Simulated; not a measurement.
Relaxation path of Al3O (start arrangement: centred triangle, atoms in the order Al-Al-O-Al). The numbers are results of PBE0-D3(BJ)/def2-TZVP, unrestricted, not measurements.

```xyz
4

Al     0.0000     0.0000     0.0000
Al     2.1986     0.0000     0.0000
O     -1.0993     1.9040     0.0000
Al    -1.0993    -1.9040     0.0000
```
Charge 0, spin multiplicity 2.

Energy above the end point at the optimiser's evaluations (trial steps that it rejected included):

```
evaluation | kcal/mol
        1 | ############################## 168.28
        2 | #################### 109.93
        3 | ################### 106.37
        4 | ################ 89.02
        5 | ################ 87.29
        6 | ############### 86.64
        7 | ############### 85.67
        8 | ############### 83.99
        9 | ############## 80.97
       10 | ############## 76.00
       12 | ########### 60.26
       13 | ######### 49.32
       14 | ###### 35.77
       15 | #### 23.04
       16 | ### 14.19
       17 | # 6.39
       18 |  0.26
       19 |  0.02
       20 |  0.00
       21 |  0.00
```

Distances along the way (Å):

```csv
evaluation,Al2–O3,O3–Al4
1,3.81,3.81
5,3.91,3.91
9,3.36,3.38
13,2.37,2.70
17,1.77,2.10
21,1.81,1.81
```

Outcome: the atoms rearrange to a network that is planar, 5 bonds (2 Al with 2 neighbours, 1 Al with 3 neighbours, 1 O with 3 neighbours); minimum (C2v). The multiplicity was held at 2; other spin states were not compared, and one may lie lower. <S²> = 0.77.
